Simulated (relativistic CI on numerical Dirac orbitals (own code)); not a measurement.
Hyperfine structure of Pa X, mass number 231

Calculated at this level of theory: Dirac-Coulomb-Breit CI, orbitals from a KLI potential per configuration, model QED (radiative potential, 1s self-energy scaled to tabulated hydrogen-like ionisation energies), unscaled Slater integrals (own radial code, finite nucleus).

Configurations in the expansion (outside the closed core [Xe] 4f14 5d10): 6s2.6p2, 6s2.6p.5f, 6s.6p3, 6s2.6p.6d, 6p4, 6s2.5f.6d, 6s.6p2.6d, 6s2.6p.6f, 6s.6p.5f2, 6s.6p2.5f, 6s2.5f.7s, 6s2.6p.7s, 6p3.5f, 6s2.5f2, 6s.5f2.6d, 6s.5f3, 6s2.6d2, 6s.6d3, 6s.5f.6d2, 6p2.5f2, 6p.5f3, 6p.5f2.6d, 6p.5f2.6f. Double excitations out of closed p, d and f shells are left out; levels of such configurations are missing from the list, as are those of other unlisted configurations, and high levels can miss mixing partners.

Nuclear spin I = 3/2, μ = 1.99 μN, Q = -1.72 b (tables of Stone and Pyykkö). The electronic factors are computed for point nuclear moments, without core polarisation or the Bohr-Weisskopf and QED corrections.

```tsv
Level	E (cm⁻¹)	A (MHz)	B (MHz)
6s2.6p2 3P_1	84354.5	-15700	-9860
6s2.6p2 1D_2	91959.8	29630	-14300
6s2.6p.5f 3G_3	166983.1	17520	49.6
6s2.6p.5f 3F_4	264065.4	2690	-6740
6s2.6p.5f 3D_2	267611.3	1289	9990
6s2.6p.5f 3G_5	269916.4	2650	-21400
```

Levels with J = 0, under 50 % of one LS term, or S terms without an open s electron are left out. Small factors come from cancelling terms and can be off by tens of per cent or more.

At this charge transitions that keep the count of f electrons are usually good to a few per cent. Levels and lines within the n = 5 or 6 shells can be off by up to 10 % or somewhat more, and those that change n by about 2 %, since core polarisation is missing. Levels that differ in their count of f electrons can be misplaced by several ten thousand cm⁻¹, since the correlation energy of f electrons is missing or only estimated; rates across such gaps can be off by orders of magnitude.

Q: Give the hyperfine levels of 6s2.6p2 3P_1 relative to its centre of gravity.

A: With K = F(F + 1) − I(I + 1) − J(J + 1), E = AK/2 + B[¾K(K + 1) − I(I + 1)J(J + 1)]/[2I(2I − 1)J(2J − 1)]: F = 1/2: 26930, F = 3/2: 25570, F = 5/2: -26020 MHz.

LS names give the leading component of a level, which can be under half, so a name can repeat, a term be missing and a line seem to break the LS rules.

The run behind this took 5.2 s on one thread of AMD EPYC 7R43 (Zen 3). The host was shared with other jobs.
